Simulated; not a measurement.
Isoelectronic series with 16 electrons, each ion in its NIST ground configuration. Calculated with a radial shooting solver on a logarithmic mesh with Libxc functionals: scalar-relativistic Kohn-Sham, SCAN, spin-polarised, spherical densities, finite nucleus; open shells are filled with parallel spins first (spin-orbit coupling, left out, can overturn this in heavy ions); meta-GGA in the generalised Kohn-Sham scheme; Fermi nuclear charge, rms radius of each element as measured or else 0.836 A^(1/3) + 0.57 fm. Total energies (hartree) and mean radii <r> (bohr):

| ion | configuration | E (hartree) | 3p down | 3p up | 3s down |
|---|---|---|---|---|---|
| Eu47+ | [Ne] 3s2 3p4 | -8746.3624 | 0.2233 | 0.2230 | 0.2290 |
| Dy50+ | [Ne] 3s2 3p4 | -9693.1926 | 0.2109 | 0.2107 | 0.2159 |
| Tm53+ | [Ne] 3s2 3p4 | -10697.1793 | 0.1998 | 0.1995 | 0.2041 |
| Hf56+ | [Ne] 3s2 3p4 | -11760.1501 | 0.1897 | 0.1895 | 0.1932 |
| Re59+ | [Ne] 3s2 3p4 | -12884.3534 | 0.1804 | 0.1803 | 0.1833 |
| Pt62+ | [Ne] 3s2 3p4 | -14072.0851 | 0.1720 | 0.1718 | 0.1741 |
| Tl65+ | [Ne] 3s2 3p4 | -15326.0262 | 0.1642 | 0.1641 | 0.1656 |
| Po68+ | [Ne] 3s2 3p4 | -16649.0425 | 0.1570 | 0.1569 | 0.1577 |
| Fr71+ | [Ne] 3s2 3p4 | -18044.3608 | 0.1504 | 0.1503 | 0.1503 |
| Th74+ | [Ne] 3s2 3p4 | -19515.8907 | 0.1442 | 0.1441 | 0.1434 |
| Np77+ | [Ne] 3s2 3p4 | -21068.3526 | 0.1384 | 0.1383 | 0.1369 |
| Cm80+ | [Ne] 3s2 3p4 | -22705.5469 | 0.1330 | 0.1330 | 0.1307 |
| No86+ | [Ne] 3s2 3p4 | -26258.5406 | 0.1232 | 0.1232 | 0.1193 |
| Db89+ | [Ne] 3s2 3p4 | -28187.3962 | 0.1188 | 0.1187 | 0.1140 |
| Hs92+ | [Ne] 3s2 3p4 | -30229.6436 | 0.1146 | 0.1145 | 0.1090 |

Estimate the row of Es83+ ([Ne] 3s2 3p4).

Answer. E (hartree) -24433.6231; 3p down 0.1280; 3p up 0.1279; 3s down 0.1249.

Cost: 16 timed runs behind this took 0.11 to 0.13 s of wall time each (median 0.11 s), on one thread (processor not recorded).
